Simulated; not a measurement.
All-electron atom: the uranium ion U15+ in [Xe] 4f14 5d9 (the NIST ground configuration). Method: Dirac Kohn-Sham, PBE, spin-unpolarised, spherical densities, point nucleus; open shells are shared between the two j in proportion to 2j + 1; computed with a radial shooting solver on a logarithmic mesh with Libxc functionals.

Spin-orbit splittings of the eigenvalues, e(l+1/2) - e(l-1/2), with zeta = 2 splitting/(2l+1) and mean radii in bohr:

shell,occ.,splitting (eV),zeta (eV),<r> j=l-1/2,<r> j=l+1/2
2p,6,3830,2553,0.04576,0.05599
3p,6,882.8,588.5,0.1382,0.1566
3d,10,179.0,71.60,0.1350,0.1405
4p,6,230.7,153.8,0.3180,0.3543
4d,10,42.49,17.00,0.3509,0.3617
4f,14,11.12,3.177,0.3503,0.3556
5p,6,57.20,38.13,0.6827,0.7531
5d,9,9.216,3.686,0.8202,0.8413

Cost: the run behind this took 0.16 s of wall time on one thread (processor not recorded).
